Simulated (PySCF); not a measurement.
Input for PySCF:
```python
from pyscf import gto, scf
import numpy

mol = gto.Mole()
mol.atom = '''
    C    -0.018138   -1.398782   -0.195215
    C     1.185989   -0.885852   -0.223794
    C     1.295008    0.581937   -0.190749
    C     0.236536    1.320162    0.125622
    C    -1.069693    0.701733    0.532240
    C    -1.290734   -0.671886   -0.142800
    H     2.092801   -1.464572   -0.293791
    H     2.248208    1.017152   -0.451230
    H     0.297299    2.398774    0.162361
    H    -1.903323    1.362134    0.285842
    H    -1.060605    0.574376    1.621478
    H    -1.658289   -0.543908   -1.168013
    H    -2.049903   -1.227830    0.411529
'''
mol.basis = '6-311++g**'
mol.charge = 0
mol.spin = 1
mol.verbose = 4
mol.build()
print('smallest overlap eigenvalue', numpy.linalg.eigvalsh(mol.intor('int1e_ovlp'))[0])

mf = scf.UHF(mol)
mf = mf.density_fit(auxbasis='def2-universal-jkfit')
mf.kernel()
```

Problem. Predict the HOMO energy from DF-HF/6-311++G** run with PySCF.

Solution. -8.86 eV

Problem. What number of basis functions does DF-HF/6-311++G** give?

Solution. 181

Problem. What total energy does DF-HF/6-311++G** give?

Solution. -231.248549 Ha

Problem. What Mulliken (on the basis functions themselves) charges in atom order does DF-HF/6-311++G** give?

Solution. C1 0.40, C2 -0.38, C3 -0.24, C4 0.07, C5 -0.51, C6 -0.51, H7 0.19, H8 0.19, H9 0.21, H10 0.13, H11 0.14, H12 0.14, H13 0.15

Problem. What <S^2> does DF-HF/6-311++G** give?

Solution. 1.246

These values belong to the state on which the SCF converged, which isn't shown to be the lowest.
